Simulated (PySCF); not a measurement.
PySCF job for CH2N, SMILES [CH][NH] (connectivity only; charge and spin as stated), neutral, multiplicity 2, PBE/def2-TZVPD. Geometry optimised at B3LYP-D3(BJ)/def2-TZVPD.

```python
import numpy as np
from pyscf import gto, scf, dft, lo
from pyscf.data import radii
from pyscf.prop.polarizability import uks as pol

mol = gto.M(
    atom='''
    C    -0.19294505   -0.61633666    0.00000000
    N     0.17284393    0.55502419    0.00000000
    H     0.47268376   -1.48684260    0.00000000
    H    -0.52492100    1.29969321    0.00000000
    ''',
    basis='def2-TZVPD',
    charge=0,
    spin=1,
    max_memory=1600,
    verbose=4,
)
mf = dft.UKS(mol, xc='pbe').density_fit(auxbasis='def2-universal-jkfit')
mf.grids.level = 3
mf.conv_tol = 1e-10
mf.max_cycle = 100
mf.kernel()
fine, coarse = mf.grids, dft.Grids(mol).set(level=1).build(with_non0tab=True)
for _ in range(3):  # follow internal instabilities
    mf.grids = coarse
    mo, _, stable, _ = mf.stability(return_status=True, nroots=4)
    mf.grids = fine
    if stable:
        break
    mf.kernel(mf.make_rdm1(mo, mf.mo_occ))
mf.analyze()

# [left out here: the lines that compute and print the populations, bond orders and multipoles]
```

Program output:

```
PySCF version 2.14.0

[INPUT] verbose = 4
[INPUT] num. atoms = 4
[INPUT] num. electrons = 15
[INPUT] charge = 0
[INPUT] spin (= nelec alpha-beta = 2S) = 1
[INPUT] symmetry False subgroup None
[INPUT] Mole.unit = angstrom
[INPUT] Symbol           X                Y                Z      unit          X                Y                Z       unit  Magmom
[INPUT]  1 C     -0.192945050000  -0.616336660000   0.000000000000 AA   -0.364613301591  -1.164707487929   0.000000000000 Bohr   0.0
[INPUT]  2 N      0.172843930000   0.555024190000   0.000000000000 AA    0.326627689993   1.048843711609   0.000000000000 Bohr   0.0
[INPUT]  3 H      0.472683760000  -1.486842600000   0.000000000000 AA    0.893242849930  -2.809725304336   0.000000000000 Bohr   0.0
[INPUT]  4 H     -0.524921000000   1.299693210000   0.000000000000 AA   -0.991956927033   2.456064212857   0.000000000000 Bohr   0.0

nuclear repulsion = 28.2452100756989
number of shells = 36
number of NR pGTOs = 126
number of NR cGTOs = 92
basis = def2-TZVPD
ecp = {}


[settings echo left out]
init E= -93.9991030147592
  alpha nocc = 8  HOMO = -0.177983464984464  LUMO = -0.0865253561538069
  beta  nocc = 7  HOMO = -0.366741760880925  LUMO = -0.177983464984454

WARN: HOMO -0.177983464984464 >= LUMO -0.177983464984454

cycle= 1 E= -93.8706254385701  delta_E= 0.128  |g|= 0.207  |ddm|=  1.1
  alpha nocc = 8  HOMO = -0.12355251747401  LUMO = -0.0050737157098637
  beta  nocc = 7  HOMO = -0.256326857260203  LUMO = -0.0751512954101088
  HOMO = -0.123552517474  LUMO = -0.0751512954101  gap/eV = 1.31706
cycle= 2 E= -93.8111512055306  delta_E= 0.0595  |g|= 0.417  |ddm|= 0.634
  alpha nocc = 8  HOMO = -0.15597225098541  LUMO = -0.0380118396632234
  beta  nocc = 7  HOMO = -0.314697864245938  LUMO = -0.10115021360166
  HOMO = -0.155972250985  LUMO = -0.101150213602  gap/eV = 1.49178
cycle= 3 E= -93.8812087188295  delta_E= -0.0701  |g|= 0.14  |ddm|= 0.405
  alpha nocc = 8  HOMO = -0.170124067668365  LUMO = -0.0501579032159256
  beta  nocc = 7  HOMO = -0.322556458819695  LUMO = -0.113790857970681
  HOMO = -0.170124067668  LUMO = -0.113790857971  gap/eV = 1.53290
cycle= 4 E= -93.8909584494047  delta_E= -0.00975  |g|= 0.0158  |ddm|= 0.165
  alpha nocc = 8  HOMO = -0.167956168401748  LUMO = -0.0466220240481938
  beta  nocc = 7  HOMO = -0.318790196291621  LUMO = -0.109054910323987
  HOMO = -0.167956168402  LUMO = -0.109054910324  gap/eV = 1.60278
cycle= 5 E= -93.8910960520617  delta_E= -0.000138  |g|= 0.00225  |ddm|= 0.02
  alpha nocc = 8  HOMO = -0.168256911817078  LUMO = -0.0467212599646309
  beta  nocc = 7  HOMO = -0.319068902506627  LUMO = -0.108803405709921
  HOMO = -0.168256911817  LUMO = -0.10880340571  gap/eV = 1.61781
cycle= 6 E= -93.891099444327  delta_E= -3.39e-06  |g|= 0.00122  |ddm|= 0.00421
  alpha nocc = 8  HOMO = -0.168234125936923  LUMO = -0.0466438813392642
  beta  nocc = 7  HOMO = -0.3189535974787  LUMO = -0.108653900651532
  HOMO = -0.168234125937  LUMO = -0.108653900652  gap/eV = 1.62126
cycle= 7 E= -93.8911005399116  delta_E= -1.1e-06  |g|= 0.000326  |ddm|= 0.00146
  alpha nocc = 8  HOMO = -0.168253399086812  LUMO = -0.0466128069201233
  beta  nocc = 7  HOMO = -0.31894135127593  LUMO = -0.108634338961863
  HOMO = -0.168253399087  LUMO = -0.108634338962  gap/eV = 1.62232
cycle= 8 E= -93.8911006627805  delta_E= -1.23e-07  |g|= 9.66e-05  |ddm|= 0.000547
  alpha nocc = 8  HOMO = -0.168253370851428  LUMO = -0.046603618480237
  beta  nocc = 7  HOMO = -0.318951471556021  LUMO = -0.108629642566321
  HOMO = -0.168253370851  LUMO = -0.108629642566  gap/eV = 1.62244
cycle= 9 E= -93.8911006807381  delta_E= -1.8e-08  |g|= 1.61e-05  |ddm|= 0.000266
  alpha nocc = 8  HOMO = -0.168253736892854  LUMO = -0.0466027350079372
  beta  nocc = 7  HOMO = -0.318949965758622  LUMO = -0.108630635502912
  HOMO = -0.168253736893  LUMO = -0.108630635503  gap/eV = 1.62243
cycle= 10 E= -93.8911006811384  delta_E= -4e-10  |g|= 8.66e-06  |ddm|= 4.02e-05
  alpha nocc = 8  HOMO = -0.16825340826399  LUMO = -0.0466022104495671
  beta  nocc = 7  HOMO = -0.318950402535251  LUMO = -0.108630388181929
  HOMO = -0.168253408264  LUMO = -0.108630388182  gap/eV = 1.62243
cycle= 11 E= -93.8911006811829  delta_E= -4.45e-11  |g|= 1.01e-06  |ddm|= 1.04e-05
  alpha nocc = 8  HOMO = -0.168253266843816  LUMO = -0.0466021097950211
  beta  nocc = 7  HOMO = -0.318950126820145  LUMO = -0.108630212382241
  HOMO = -0.168253266844  LUMO = -0.108630212382  gap/eV = 1.62243
Extra cycle  E= -93.8911006811831  delta_E= -2.56e-13  |g|= 7.84e-07  |ddm|= 1.91e-06
converged SCF energy = -93.8911006811831  <S^2> = 0.75253047  2S+1 = 2.0025289
tot grids = 15248
uhf_internal: lowest eigs of H = [0.20195724 0.31877917 0.32442631 0.35644185]
<class 'pyscf.df.df_jk.DFUKS'> wavefunction is stable in the internal stability analysis
**** SCF Summaries ****
Total Energy =                         -93.891100681183119
Nuclear Repulsion Energy =              28.245210075698889
One-electron Energy =                 -181.999294589054273
[...]
spin_pop of  0 C 4py       0.00010
spin_pop of  0 C 4pz      -0.00003
spin_pop of  0 C 3dxy      0.00028
spin_pop of  0 C 3dyz     -0.00021
spin_pop of  0 C 3dz^2     0.00054
spin_pop of  0 C 3dxz     -0.00035
spin_pop of  0 C 3dx2-y2   -0.00030
spin_pop of  0 C 4dxy      0.00112
spin_pop of  0 C 4dyz      0.00000
spin_pop of  0 C 4dz^2     0.00006
spin_pop of  0 C 4dxz     -0.00000
spin_pop of  0 C 4dx2-y2    0.00025
spin_pop of  0 C 5dxy      0.00276
spin_pop of  0 C 5dyz     -0.00000
spin_pop of  0 C 5dz^2    -0.00000
spin_pop of  0 C 5dxz     -0.00000
spin_pop of  0 C 5dx2-y2    0.00020
spin_pop of  0 C 4f-3     -0.00005
spin_pop of  0 C 4f-2     -0.00001
spin_pop of  0 C 4f-1      0.00010
spin_pop of  0 C 4f+0      0.00003
spin_pop of  0 C 4f+1      0.00008
spin_pop of  0 C 4f+2     -0.00005
spin_pop of  0 C 4f+3     -0.00001
spin_pop of  1 N 1s       -0.00000
spin_pop of  1 N 2s        0.03537
spin_pop of  1 N 3s        0.00600
spin_pop of  1 N 4s        0.00090
spin_pop of  1 N 5s        0.00062
spin_pop of  1 N 6s        0.00020
spin_pop of  1 N 2px       0.19461
spin_pop of  1 N 2py       0.01282
spin_pop of  1 N 2pz      -0.02434
spin_pop of  1 N 3px       0.00187
spin_pop of  1 N 3py       0.00018
spin_pop of  1 N 3pz      -0.00010
spin_pop of  1 N 4px      -0.00003
spin_pop of  1 N 4py       0.00004
spin_pop of  1 N 4pz       0.00000
spin_pop of  1 N 3dxy     -0.00019
spin_pop of  1 N 3dyz     -0.00009
spin_pop of  1 N 3dz^2     0.00069
spin_pop of  1 N 3dxz     -0.00020
spin_pop of  1 N 3dx2-y2   -0.00025
spin_pop of  1 N 4dxy      0.00029
spin_pop of  1 N 4dyz      0.00001
spin_pop of  1 N 4dz^2     0.00018
spin_pop of  1 N 4dxz     -0.00001
spin_pop of  1 N 4dx2-y2    0.00007
spin_pop of  1 N 5dxy      0.00195
spin_pop of  1 N 5dyz     -0.00002
spin_pop of  1 N 5dz^2     0.00003
spin_pop of  1 N 5dxz     -0.00000
spin_pop of  1 N 5dx2-y2    0.00018
spin_pop of  1 N 4f-3      0.00001
spin_pop of  1 N 4f-2     -0.00000
spin_pop of  1 N 4f-1      0.00007
spin_pop of  1 N 4f+0      0.00001
spin_pop of  1 N 4f+1      0.00005
spin_pop of  1 N 4f+2     -0.00002
spin_pop of  1 N 4f+3      0.00007
spin_pop of  2 H 1s        0.04612
spin_pop of  2 H 2s        0.00227
spin_pop of  2 H 3s        0.00009
spin_pop of  2 H 2px       0.00062
spin_pop of  2 H 2py       0.00010
spin_pop of  2 H 2pz      -0.00000
spin_pop of  2 H 3px       0.00153
spin_pop of  2 H 3py       0.00117
spin_pop of  2 H 3pz      -0.00000
spin_pop of  3 H 1s        0.02953
spin_pop of  3 H 2s        0.00245
spin_pop of  3 H 3s        0.00011
spin_pop of  3 H 2px       0.00024
spin_pop of  3 H 2py       0.00008
spin_pop of  3 H 2pz      -0.00006
spin_pop of  3 H 3px       0.00089
spin_pop of  3 H 3py       0.00103
spin_pop of  3 H 3pz      -0.00001
 ** Mulliken Spin Density (per atom)  **
spin density of  0 C =      0.68289
spin density of  1 N =      0.23094
spin density of  2 H =      0.05190
spin density of  3 H =      0.03427
 ** Mulliken pop alpha/beta on meta-lowdin orthogonal AOs **
 ** Mulliken pop       alpha | beta **
pop of  0 C 1s        0.99992 | 0.99993
pop of  0 C 2s        0.65928 | 0.52359
pop of  0 C 3s        0.01079 | 0.00182
pop of  0 C 4s        0.00081 | 0.00038
pop of  0 C 5s        0.00023 | 0.00009
pop of  0 C 6s        0.00010 | 0.00004
pop of  0 C 2px       0.78931 | 0.29937
pop of  0 C 2py       0.50804 | 0.49181
pop of  0 C 2pz       0.40286 | 0.37742
pop of  0 C 3px       0.00276 | 0.00133
pop of  0 C 3py       0.00444 | 0.00434
pop of  0 C 3pz       0.00001 | 0.00000
pop of  0 C 4px       0.00024 | 0.00028
pop of  0 C 4py       0.00107 | 0.00098
pop of  0 C 4pz       0.00015 | 0.00018
pop of  0 C 3dxy      0.00247 | 0.00219
pop of  0 C 3dyz      0.00080 | 0.00102
pop of  0 C 3dz^2     0.00116 | 0.00061
pop of  0 C 3dxz      0.00019 | 0.00054
pop of  0 C 3dx2-y2    0.00129 | 0.00159
pop of  0 C 4dxy      0.00122 | 0.00010
pop of  0 C 4dyz      0.00001 | 0.00000
pop of  0 C 4dz^2     0.00009 | 0.00003
pop of  0 C 4dxz      0.00000 | 0.00000
pop of  0 C 4dx2-y2    0.00029 | 0.00004
pop of  0 C 5dxy      0.00288 | 0.00011
pop of  0 C 5dyz      0.00003 | 0.00003
pop of  0 C 5dz^2     0.00009 | 0.00010
pop of  0 C 5dxz      0.00000 | 0.00000
pop of  0 C 5dx2-y2    0.00036 | 0.00016
pop of  0 C 4f-3      0.00016 | 0.00021
pop of  0 C 4f-2      0.00000 | 0.00001
pop of  0 C 4f-1      0.00033 | 0.00023
pop of  0 C 4f+0      0.00006 | 0.00003
pop of  0 C 4f+1      0.00014 | 0.00006
pop of  0 C 4f+2      0.00003 | 0.00007
pop of  0 C 4f+3      0.00046 | 0.00047
pop of  1 N 1s        0.99994 | 0.99994
pop of  1 N 2s        0.70484 | 0.66947
pop of  1 N 3s        0.00842 | 0.00242
pop of  1 N 4s        0.00118 | 0.00029
pop of  1 N 5s        0.00073 | 0.00011
pop of  1 N 6s        0.00026 | 0.00007
pop of  1 N 2px       0.81205 | 0.61744
pop of  1 N 2py       0.61753 | 0.60472
pop of  1 N 2pz       0.59385 | 0.61819
pop of  1 N 3px       0.00290 | 0.00103
pop of  1 N 3py       0.00259 | 0.00240
pop of  1 N 3pz       0.00013 | 0.00022
pop of  1 N 4px       0.00022 | 0.00025
pop of  1 N 4py       0.00015 | 0.00012
pop of  1 N 4pz       0.00001 | 0.00001
pop of  1 N 3dxy      0.00161 | 0.00181
pop of  1 N 3dyz      0.00025 | 0.00034
pop of  1 N 3dz^2     0.00207 | 0.00139
pop of  1 N 3dxz      0.00062 | 0.00082
pop of  1 N 3dx2-y2    0.00165 | 0.00191
pop of  1 N 4dxy      0.00042 | 0.00013
pop of  1 N 4dyz      0.00009 | 0.00008
pop of  1 N 4dz^2     0.00031 | 0.00013
pop of  1 N 4dxz      0.00003 | 0.00003
pop of  1 N 4dx2-y2    0.00019 | 0.00012
pop of  1 N 5dxy      0.00208 | 0.00013
pop of  1 N 5dyz      0.00015 | 0.00017
pop of  1 N 5dz^2     0.00011 | 0.00008
pop of  1 N 5dxz      0.00000 | 0.00001
pop of  1 N 5dx2-y2    0.00023 | 0.00005
pop of  1 N 4f-3      0.00024 | 0.00024
pop of  1 N 4f-2      0.00000 | 0.00000
pop of  1 N 4f-1      0.00023 | 0.00017
pop of  1 N 4f+0      0.00008 | 0.00007
pop of  1 N 4f+1      0.00015 | 0.00010
pop of  1 N 4f+2      0.00004 | 0.00006
pop of  1 N 4f+3      0.00046 | 0.00039
pop of  2 H 1s        0.44653 | 0.40041
pop of  2 H 2s        0.00493 | 0.00266
pop of  2 H 3s        0.00164 | 0.00155
pop of  2 H 2px       0.00130 | 0.00068
pop of  2 H 2py       0.00068 | 0.00059
pop of  2 H 2pz       0.00005 | 0.00006
pop of  2 H 3px       0.00163 | 0.00011
pop of  2 H 3py       0.00167 | 0.00050
pop of  2 H 3pz       0.00000 | 0.00000
pop of  3 H 1s        0.38088 | 0.35135
pop of  3 H 2s        0.00556 | 0.00311
pop of  3 H 3s        0.00228 | 0.00216
pop of  3 H 2px       0.00128 | 0.00104
pop of  3 H 2py       0.00075 | 0.00067
pop of  3 H 2pz       0.00055 | 0.00061
pop of  3 H 3px       0.00108 | 0.00019
pop of  3 H 3py       0.00126 | 0.00023
pop of  3 H 3pz       0.00002 | 0.00003
In total             8.00000 | 7.00000
 [note: PySCF takes these on meta-Lowdin orbitals]
 ** Mulliken atomic charges   ( Nelec_alpha | Nelec_beta ) **
charge of  0C =     -0.10128  (     3.39209      2.70919 )
charge of  1N =     -0.28068  (     3.75581      3.52487 )
charge of  2H =      0.13503  (     0.45844      0.40654 )
charge of  3H =      0.24693  (     0.39367      0.35940 )
Dipole moment(X, Y, Z, Debye): -0.35366,  0.09661, -0.00000
Mulliken charges [-0.1738 -0.2059  0.17    0.2098] spin [0.6028 0.2262 0.1153 0.0557]
lowdin charges [-0.082   0.0147  0.0219  0.0454] spin [0.5812 0.2914 0.0852 0.0423]
meta_lowdin charges [-0.1013 -0.2807  0.135   0.2469] spin [0.6829 0.2309 0.0519 0.0343]
bond order C1-N2: Mayer 2.267, Wiberg (Lowdin) 3.010
bond order C1-H3: Mayer 1.025, Wiberg (Lowdin) 1.004
bond order N2-H3: Mayer 0.043, Wiberg (Lowdin) 0.315
bond order C1-H4: Mayer 0.087, Wiberg (Lowdin) 0.338
bond order N2-H4: Mayer 0.865, Wiberg (Lowdin) 1.050
dipole / D [-0.3537  0.0966 -0.    ] traceless quadrupole (Buckingham) / D A [[-2.0608 -4.0021 -0.    ]
 [-4.0021  3.2649 -0.    ]
 [-0.     -0.     -1.2041]]
ESP charges [-0.2002 -0.3449  0.2217  0.3234]
Isotropic polarizability 23.2403157789
Polarizability anisotropy 12.0591098721
 [note: both in bohr^3; PySCF takes this anisotropy from the diagonal elements only, leaving out xy = 1.363, so the rotation-invariant value is slightly larger]
```

The run converged.
